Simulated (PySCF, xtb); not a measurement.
C₄H₆BFO, SMILES CB1CO/C1=C\F.

Geometry optimised at B3LYP-D3(BJ)/def2-SVP. The structure was generated by enumeration; whether it is a known compound was not checked.

Computed with PySCF 2.14.0 with C-PCM-M06-2X/def2-SVP.

The values are the electrostatic part of the solvation free energy, E(continuum) − E(gas) at the gas-phase geometry, in a cavity of scaled van der Waals radii (PySCF's table); cavitation and dispersion terms are not included. In vacuum the orbital gap is 6.96 eV. The dipole moment in vacuum is 3.50 D.

```tsv
solvent	ε	ΔG(elec) (kcal/mol)	dipole (D)	gap (eV)
water	78.36	-5.1	4.35	7.21
tetrahydrofuran	7.43	-4.3	4.23	7.18
acetonitrile	35.69	-5.0	4.34	7.21
```

For comparison, GFN2-xTB/ALPB(water) (xtb, at the GFN2-xTB geometry, all terms of that model) gives -4.5 kcal/mol.
